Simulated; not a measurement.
Fr38+, 49 electrons, occupied as [Kr] 4d10 4f3 (the NIST ground configuration). Method: Dirac Kohn-Sham, relativistic LDA (MacDonald-Vosko exchange, VWN5 correlation), spin-unpolarised, spherical densities, finite nucleus; open shells fill j = l - 1/2 first; Fermi nuclear charge, rms radius 5.6951 fm; computed with a radial shooting solver on a logarithmic mesh with Libxc functionals.

Spin-orbit splittings of the eigenvalues, e(l+1/2) - e(l-1/2), with zeta = 2 splitting/(2l+1) and mean radii in bohr:

| shell | occ. | splitting (eV) | zeta (eV) | <r> j=l-1/2 | <r> j=l+1/2 |
|---|---|---|---|---|---|
| 2p | 6 | 2865 | 1910 | 0.05034 | 0.05984 |
| 3p | 6 | 657.8 | 438.5 | 0.1505 | 0.1672 |
| 3d | 10 | 138.0 | 55.21 | 0.1446 | 0.1496 |
| 4p | 6 | 192.9 | 128.6 | 0.3309 | 0.3590 |
| 4d | 10 | 38.97 | 15.59 | 0.3495 | 0.3574 |
| 4f | 3 | 11.18 | 3.194 | 0.3307 | 0.3342 |

The calculation behind this took 0.12 s of wall time on one thread (processor not recorded).
